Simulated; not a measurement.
Reactions of CH₈Si₂Te, SMILES `[SiH3]C[SiH2][TeH]`.

Computed with an electronic-structure code on PBE0-D4/def2-TZVP structures; ΔE is electronic, products minus reactants. CBS: MP2 limit from def2 TZ/QZ plus the TZ coupled-cluster correction, frozen cores. This one scheme is used for every species. DFT in def2-TZVPP. Elements past krypton have def2 core potentials. For Ge, I, Te outer-core shells are correlated without core-valence functions, which leaves a few kJ/mol of doubt a bond. Scalar relativity is left out up to krypton. One conformer a species, not always the lowest.

```csv
reaction,ωB97X-V (kJ/mol),MP2/CBS(def2) (kJ/mol)
`[SiH3]C[SiH2][TeH]` + `OB(O)O` → `OB(O)OC[SiH3]` + `[SiH3][TeH]`,128,151
`[SiH3]C[SiH2][TeH]` + HCl → `ClC[SiH2][TeH]` + SiH₄,73,82
`[SiH3]C[SiH2][TeH]` + H–F → `F[SiH2][TeH]` + `C[SiH3]`,-127,-114
`[SiH3]C[SiH2][TeH]` + `C#CO` → `C#COC[SiH3]` + `[SiH3][TeH]`,104,123
`[SiH3]C[SiH2][TeH]` + `COCO` → `OC[TeH]` + `CO[SiH2]C[SiH3]`,-23,-30
`[SiH3]C[SiH2][TeH]` + HI → `[SiH3]C[SiH2]I` + H₂Te,-29,-28
`[SiH3]C[SiH2][TeH]` + `C=NB(F)F` → `C=N[SiH2][TeH]` + `FB(F)C[SiH3]`,4,3
`[SiH3]C[SiH2][TeH]` + `C[CH2][AlH][OH]` → `C[CH2][AlH][O][SiH3]` + `C[SiH2][TeH]`,-108,-105
`[SiH3]C[SiH2][TeH]` + `S=C[CH2][GeH3]` → `[GeH3][CH2][TeH]` + `[SiH3]C[SiH2]C=S`,89,91
`[SiH3]C[SiH2][TeH]` + `FC(Cl)C=S` → `[SiH3]C[SiH2]C=S` + `FC(Cl)[TeH]`,97,101
```

(1) Give the CCSD(T)/CBS values in the same order. (Best estimate.)

Largest T1 diagnostic: 0.015, for `S=C[CH2][GeH3]`.

## Answers

(1) Computed: 139, 78, -118, 114, -29, -27, 4, -106, 85, 96 kJ/mol.

Wall times of runs on species here (2 to 15 atoms): PBE0-D4/def2-TZVPP single point (29 runs), 0.15 to 8.5 s each on 2 to 4 threads, plus one NVIDIA H100 GPU for 2 of the runs; PBE0-D4/def2-TZVP vibrational analysis (19 runs), 1.2 s to 4.1 min each on 2 to 4 threads. They ran on various AMD EPYC, Arm Neoverse and Intel Xeon processors (where recorded). Some hosts and some GPUs were shared with other jobs. The program was a development build.
